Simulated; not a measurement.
The numbers below are computed, except where a source is named.
Task: No13+, configuration [Hg] 5f(5/2: 6, 7/2: 2) 6p(1/2: 1, 3/2: 0) (not the ground configuration). Code: a radial shooting solver on a logarithmic mesh with Libxc functionals. Model: Dirac Kohn-Sham, relativistic LDA (MacDonald-Vosko exchange, VWN5 correlation), spin-unpolarised, spherical densities, finite nucleus; Fermi nuclear charge, rms radius 5.9 fm (estimated from 0.836 A^(1/3) + 0.57 fm).

Spin-orbit splittings of the eigenvalues, e(l+1/2) - e(l-1/2), with zeta = 2 splitting/(2l+1) and mean radii in bohr:

| shell | occ. | splitting (eV) | zeta (eV) | <r> j=l-1/2 | <r> j=l+1/2 |
|---|---|---|---|---|---|
| 2p | 6 | 6371 | 4247 | 0.03829 | 0.04990 |
| 3p | 6 | 1510 | 1006 | 0.1174 | 0.1381 |
| 3d | 10 | 287.6 | 115.0 | 0.1183 | 0.1242 |
| 4p | 6 | 414.6 | 276.4 | 0.2674 | 0.3067 |
| 4d | 10 | 73.28 | 29.31 | 0.2994 | 0.3105 |
| 4f | 14 | 20.73 | 5.923 | 0.2918 | 0.2970 |
| 5p | 6 | 112.0 | 74.65 | 0.5587 | 0.6370 |
| 5d | 10 | 17.17 | 6.869 | 0.6836 | 0.7077 |
| 5f | 8 | 3.383 | 0.9666 | 0.8380 | 0.8513 |
| 6p | 1 | ? | ? | 1.140 | 1.275 |

Estimate the 6p splitting.

Result: 28.64 eV (zeta = 19.09 eV).

Run time: the calculation behind this took 0.14 s on one thread (processor not recorded).
